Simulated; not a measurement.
Reactions of `[O]=[W](=[O])([OH])[F]`.

Calculated with an electronic-structure code (gas phase, PBE0-D4/def2-TZVP geometries, no zero-point term in ΔE). CCSD(T)/CBS adds triple-zeta CCSD(T) − MP2 to the extrapolated MP2 energy (def2 sets, frozen cores). This one scheme is used for every species. Elements past krypton have def2 core potentials. For Ge, W outer-core shells are correlated without core-valence functions, which leaves a few kJ/mol of doubt a bond. Scalar relativity is left out up to krypton. One conformer a species, not always the lowest.

Task: Order these by ΔE at CCSD(T)/CBS, lowest first. (Estimate.)
A. `[O]=[W](=[O])([OH])[F]` + `CBCC` → `[CH3][W](=[O])(=[O])[OH]` + `CBCF`
B. `[O]=[W](=[O])([OH])[F]` + CH₄ → `[CH3][W](=[O])(=[O])[F]` + H₂O
C. `[O]=[W](=[O])([OH])[F]` + H₂O → `[O]=[W](=[O])([OH])[OH]` + H–F
D. `[O]=[W](=[O])([OH])[F]` + `[OH][Ge]([OH])([F])[Cl]` → `[O]=[W](=[O])([OH])[Cl]` + `[OH][Ge]([OH])([F])[F]`
E. `[O]=[W](=[O])([OH])[F]` + CH₄ → `[CH3][W](=[O])(=[O])[OH]` + H–F
F. `[O]=[W](=[O])([OH])[F]` + `N[Si](O)(O)F` → `[O]=[W](=[O])([OH])[OH]` + `N[Si](O)(F)F`

Result: F (-0.21 eV), D (-0.01 eV), C (+0.21 eV), B (+1.05 eV), E (+1.26 eV), A (+1.74 eV).

Largest T1 diagnostic: 0.023, for `[CH3][W](=[O])(=[O])[F]`.

Wall times of runs on species here: PBE0-D4/def2-TZVP vibrational analysis (13 runs), 0.8 s to 2.7 min each. They ran on 2 to 4 threads of various Arm Neoverse and Intel Xeon processors (where recorded). Some shared hosts; development build.
